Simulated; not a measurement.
Species: the einsteinium ion Es2+. Configuration: [Hg] 5f11 6p5 7p1 (not the ground configuration).

Method: Dirac Kohn-Sham, PBE, spin-unpolarised, spherical densities, finite nucleus; open shells fill j = l - 1/2 first; Fermi nuclear charge, rms radius 5.85 fm (estimated from 0.836 A^(1/3) + 0.57 fm); computed with a radial shooting solver on a logarithmic mesh with Libxc functionals.

Energy parts (eV):
total: -924317.03
kinetic: 1181272.59
electron-nucleus: -2430049.26
Hartree: 339410.01
exchange-correlation: -14950.37

Orbitals (lengths in bohr, moments of r in powers of bohr; <r^-3> diverges for s and p1/2):
orbital	occ.	eigenvalue (eV)	<r^2>	<r^-3>
1s1/2	2	-138606.5	0.0002116	-
2s1/2	2	-26651.64	0.003076	-
2p1/2	2	-25804.82	0.002077	-
2p3/2	4	-20255.79	0.003233	46290
3s1/2	2	-6894.963	0.01996	-
3p1/2	2	-6499.117	0.01776	-
3p3/2	4	-5196.160	0.02379	11860
3d3/2	4	-4570.871	0.01768	2127
3d5/2	6	-4318.544	0.01926	1562
4s1/2	2	-1842.247	0.09117	-
4p1/2	2	-1657.948	0.08997	-
4p3/2	4	-1305.899	0.1158	3260
4d3/2	4	-1014.036	0.1130	557.5
4d5/2	6	-951.1728	0.1209	397.4
4f5/2	6	-566.5930	0.1100	102.5
4f7/2	8	-549.2481	0.1137	94.94
5s1/2	2	-435.3006	0.3749	-
5p1/2	2	-359.5385	0.4000	-
5p3/2	4	-269.3363	0.5159	829.9
5d3/2	4	-158.2673	0.6277	121.1
5d5/2	6	-144.9073	0.6758	84.59
5f5/2	6	-24.7823	1.495	11.40
5f7/2	5	-22.9578	1.603	10.19
6s1/2	2	-77.1437	1.816	-
6p1/2	2	-54.5692	2.247	-
6p3/2	3	-40.2990	3.128	122.9
6d3/2	0	-16.6787	6.800	8.788
6d5/2	0	-15.7398	7.503	5.862
6f5/2	0	-5.1009	40.58	0.1830
6f7/2	0	-5.0706	41.20	0.1863
7s1/2	0	-17.8008	11.11	-
7p1/2	1	-13.2219	15.49	-
7p3/2	0	-11.3725	19.99	17.20

The highest occupied level is 7p1/2 at -13.222 eV. The configuration is held as typed, so some empty levels lie below it. The density falls to 0.001 e/bohr^3 at r = 4.46 bohr.

Cost: the run behind this took 0.22 s on one thread (processor not recorded).
